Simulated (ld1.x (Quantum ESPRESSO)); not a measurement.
## Building the PAW potential for I (PBE, scalar-relativistic).

* Element: I (Z = 53)
* Generator: ld1.x (Quantum ESPRESSO) 7.5
* Type: PAW
* Functional: PBE
* Relativity: scalar-relativistic
* Frozen core: [Kr] 4d10
* Valence charge: 7
* Reference configuration: 5s2 5p5
* Partial waves: 5s (bound): rcut 1.65, rcutus 1.80 bohr; 5s channel at 0.15 Ry: rcut 1.65, rcutus 1.80 bohr; 5p (bound): rcut 1.40, rcutus 1.90 bohr; 5p channel at -0.15 Ry: rcut 1.40, rcutus 1.90 bohr; 5d channel at 0.4 Ry: rcut 1.30, rcutus 1.75 bohr; 5d channel at 3.1 Ry: rcut 1.30, rcutus 1.75 bohr
* Local potential: all-electron potential smoothed inside 1.50 bohr (lloc = -1)
* Core correction: Bessel-smoothed model core inside 1.35 bohr
* Augmentation charge: PSQ, inside the norm-conserving radii

All-electron outer shells of the reference configuration (PBE, scalar-relativistic, ld1.x):

```
shell  level (eV)  outermost node (bohr)  outermost maximum (bohr)
   4p     -127.57                   0.37                      0.72
   4d      -50.28                   0.35                      0.78
   5s      -17.41                   0.88                      1.70
   5p       -7.09                   0.96                      2.02
```

(1) Does the generator finish with these settings?

Answers

(1) No. ld1.x (Quantum ESPRESSO) 7.5 stopped with "new_paw_hamiltonian: negative rho": the spherical valence density built from the smooth waves and the augmentation charge turned negative at some radius.

Timing: the calculation behind this lasted 0.13 s of wall time on one thread (processor not recorded).
